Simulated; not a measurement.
Spin polarisation of the 5f6 shell in Pu. Start: [Rn] 5f(up 3, down 3) 7s2; electrons of 5f are moved from spin down to spin up, other shells keep equal spins. Method: scalar-relativistic Kohn-Sham, LDA (Slater exchange, Perdew-Wang correlation), spin-polarised, spherical densities, finite nucleus; Fermi nuclear charge, rms radius of each element as measured or else 0.836 A^(1/3) + 0.57 fm; computed with a radial shooting solver on a logarithmic mesh with Libxc functionals.

moment (Bohr magnetons)  E - E(0) (eV)  e(5f up) (eV)  e(5f down) (eV)  7s down minus up (eV)  6p down minus up (eV)
0                                0.000         -2.143           -2.143                  0.000                  0.000
1                               -0.118         -2.366           -1.896                  0.066                  0.376
2                               -0.470         -2.564           -1.625                  0.132                  0.753
3                               -1.057         -2.735           -1.329                  0.199                  1.132
4                               -1.876         -2.876           -1.005                  0.269                  1.511
5                               -2.928         -2.980           -0.650                  0.341                  1.892
6                               -4.207         -3.034           -0.253                  0.417                  2.274

At moment 6 the spin-polarisation energy is -4.207 eV and the 5f exchange splitting 2.780 eV, that is 0.463 eV per Bohr magneton; E = -I m^2/4 would give I = 0.467 eV.

Timing: 7 timed runs behind this took 0.35 to 0.38 s of wall time each (median 0.36 s), on one thread (processor not recorded).
